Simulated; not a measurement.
The numbers below are computed, except where a source is named.
All-electron atom: Am23+ in [Xe] 4f14 5d4 (the NIST ground configuration).

Level of theory: scalar-relativistic Kohn-Sham, LB94 model potential, spin-polarised, spherical densities, finite nucleus; open shells are filled with parallel spins first (spin-orbit coupling, left out, can overturn this in heavy ions); Fermi nuclear charge, rms radius 5.9048 fm (a radial shooting solver on a logarithmic mesh with Libxc functionals).

Energy parts (Ry):
part                    energy
kinetic             72083.6579
electron-nucleus  -150832.9549
Hartree             19359.0197
(The LB94 potential has no energy functional, so no total or exchange-correlation energy is given.)

Orbitals (lengths in bohr, moments of r in powers of bohr; <r^-3> diverges for s and p1/2):
1s down: occ. 1; eigenvalue (Ry) -9286.627; <r^4> 1.640e-07; <r^2> 0.0002383; <1/r> 130.1
1s up: occ. 1; eigenvalue (Ry) -9286.623; <r^4> 1.640e-07; <r^2> 0.0002383; <1/r> 130.1
2s up: occ. 1; eigenvalue (Ry) -1793.747; <r^4> 0.00002206; <r^2> 0.003541; <1/r> 30.71
2s down: occ. 1; eigenvalue (Ry) -1793.720; <r^4> 0.00002206; <r^2> 0.003541; <1/r> 30.71
2p up: occ. 3; eigenvalue (Ry) -1481.849; <r^-3> 54830; <r^4> 0.00002073; <r^2> 0.003219; <1/r> 25.21
2p down: occ. 3; eigenvalue (Ry) -1481.828; <r^-3> 54840; <r^4> 0.00002072; <r^2> 0.003219; <1/r> 25.21
3s up: occ. 1; eigenvalue (Ry) -488.8617; <r^4> 0.0007746; <r^2> 0.02266; <1/r> 11.29
3s down: occ. 1; eigenvalue (Ry) -488.8267; <r^4> 0.0007746; <r^2> 0.02267; <1/r> 11.29
3p up: occ. 3; eigenvalue (Ry) -402.9105; <r^-3> 13480; <r^4> 0.0009437; <r^2> 0.02458; <1/r> 9.759
3p down: occ. 3; eigenvalue (Ry) -402.8770; <r^-3> 13480; <r^4> 0.0009437; <r^2> 0.02458; <1/r> 9.758
3d up: occ. 5; eigenvalue (Ry) -331.7889; <r^-3> 1455; <r^4> 0.0007302; <r^2> 0.02050; <1/r> 9.024
3d down: occ. 5; eigenvalue (Ry) -331.7290; <r^-3> 1455; <r^4> 0.0007303; <r^2> 0.02050; <1/r> 9.024
4s up: occ. 1; eigenvalue (Ry) -156.6736; <r^4> 0.01529; <r^2> 0.1036; <1/r> 4.944
4s down: occ. 1; eigenvalue (Ry) -156.5990; <r^4> 0.01533; <r^2> 0.1037; <1/r> 4.942
4p up: occ. 3; eigenvalue (Ry) -128.5895; <r^-3> 3616; <r^4> 0.02134; <r^2> 0.1214; <1/r> 4.321
4p down: occ. 3; eigenvalue (Ry) -128.5381; <r^-3> 3610; <r^4> 0.02140; <r^2> 0.1216; <1/r> 4.317
4d up: occ. 5; eigenvalue (Ry) -101.5097; <r^-3> 360.7; <r^4> 0.02605; <r^2> 0.1309; <1/r> 3.917
4d down: occ. 5; eigenvalue (Ry) -101.4720; <r^-3> 360.0; <r^4> 0.02613; <r^2> 0.1312; <1/r> 3.913
4f up: occ. 7; eigenvalue (Ry) -73.35852; <r^-3> 83.09; <r^4> 0.02690; <r^2> 0.1250; <1/r> 3.598
4f down: occ. 7; eigenvalue (Ry) -73.33227; <r^-3> 82.96; <r^4> 0.02697; <r^2> 0.1252; <1/r> 3.595
5s up: occ. 1; eigenvalue (Ry) -64.54388; <r^4> 0.2254; <r^2> 0.4056; <1/r> 2.356
5s down: occ. 1; eigenvalue (Ry) -64.54370; <r^4> 0.2230; <r^2> 0.4033; <1/r> 2.366
5p up: occ. 3; eigenvalue (Ry) -54.99452; <r^-3> 1026; <r^4> 0.3363; <r^2> 0.4945; <1/r> 2.068
5p down: occ. 3; eigenvalue (Ry) -54.92347; <r^-3> 1040; <r^4> 0.3324; <r^2> 0.4914; <1/r> 2.079
5d up: occ. 4; eigenvalue (Ry) -45.07721; <r^-3> 95.54; <r^4> 0.5044; <r^2> 0.6011; <1/r> 1.826
5d down: occ. 0; eigenvalue (Ry) -44.94993; <r^-3> 97.12; <r^4> 0.4990; <r^2> 0.5972; <1/r> 1.837

The highest occupied level is 5d up at -613.31 eV. The density falls to 0.001 e/bohr^3 at r = 1.65 bohr. For comparison, the ionisation energy in NIST's Atomic Spectra Database is 616 eV (theoretical). In exact Kohn-Sham theory the highest level is minus the ionisation energy; the functional's error, spin-orbit coupling or QED terms that a run lacks, the filling of open shells and the uncertainty of a tabulated value can all part the two. The electron density at the nucleus is 8.765e+06 e/bohr^3 (large components only).

Cost: the calculation behind this needed 0.34 s (wall time) on one thread (processor not recorded).
